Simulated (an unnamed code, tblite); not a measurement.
Forces on trans-Ni(CN)2(CNMe)2 (C6H6N4Ni) at its PBE-D4/def2-SVP geometry. The state is a singlet with charge 0.

The xTB rows come from tblite. The restricted singlet is unstable towards broken spin symmetry in Hartree–Fock (as tested in another run); at r2SCAN-D4/def2-TZVP, PBE0-D4/def2-TZVP this wasn't settled.

GFN2-xTB (tblite), largest force 3.32 eV/Å:

```xyz
17
positions Å, forces eV/Å
Ni    0.004   -0.002   -0.002   -0.005    0.000    0.002
C    -0.766    1.673    0.283   -1.237    2.718    0.465
N    -1.250    2.732    0.465    1.361   -2.986   -0.511
C    -0.875   -0.138   -1.575   -0.573   -0.090   -1.023
N    -1.448   -0.227   -2.598    0.397    0.062    0.715
C    -2.133   -0.328   -3.824    0.046   -0.001    0.104
H    -3.073   -0.898   -3.684    0.512    0.280    0.058
H    -1.504   -0.856   -4.569   -0.224    0.257    0.462
H    -2.382    0.682   -4.207    0.181   -0.456    0.291
C     0.777   -1.675   -0.289    1.270   -2.702   -0.479
N     1.270   -2.729   -0.474   -1.392    2.970    0.523
C     0.879    0.134    1.573    0.569    0.087    1.027
N     1.447    0.222    2.598   -0.395   -0.057   -0.717
C     2.124    0.330    3.828   -0.043   -0.005   -0.105
H     3.130    0.768    3.668   -0.542   -0.217   -0.048
H     2.242   -0.672    4.288   -0.122    0.453   -0.329
H     1.556    0.985    4.520    0.197   -0.314   -0.434
```

r2SCAN-D4/def2-TZVP (unnamed code), largest force 1.94 eV/Å:

```
Ni -0.009 -0.002 0.003
C -0.664 1.468 0.251
N 0.731 -1.609 -0.275
C -0.946 -0.150 -1.690
N 0.898 0.142 1.601
C -0.342 -0.054 -0.606
H 0.495 0.283 -0.003
H -0.270 0.264 0.429
H 0.159 -0.488 0.253
C 0.690 -1.454 -0.262
N -0.753 1.597 0.284
C 0.944 0.146 1.694
N -0.892 -0.137 -1.605
C 0.339 0.054 0.608
H -0.526 -0.219 0.013
H -0.094 0.483 -0.291
H 0.241 -0.326 -0.404
```

PBE0-D4/def2-TZVP (unnamed code), largest force 3.02 eV/Å:

```
Ni -0.009 -0.002 0.003
C -0.999 2.201 0.377
N 1.016 -2.234 -0.382
C -1.472 -0.231 -2.630
N 1.235 0.195 2.202
C -0.315 -0.053 -0.550
H 0.514 0.294 0.000
H -0.276 0.273 0.445
H 0.166 -0.503 0.263
C 1.030 -2.184 -0.390
N -1.043 2.219 0.393
C 1.467 0.227 2.635
N -1.227 -0.188 -2.208
C 0.313 0.051 0.551
H -0.546 -0.227 0.010
H -0.100 0.498 -0.302
H 0.246 -0.337 -0.419
```

Wall times with 17 atoms in the input: r2SCAN-D4/def2-TZVP single point in the unnamed code, 5.5 s on one NVIDIA H100 GPU, with 2 threads; PBE0-D4/def2-TZVP single point in the unnamed code, 30 s on one NVIDIA H100 GPU, with 2 threads. They ran on 2 threads of AMD EPYC 7R13, plus one NVIDIA H100 GPU. The hosts and some GPUs were shared with other jobs. The unnamed code was a development build.
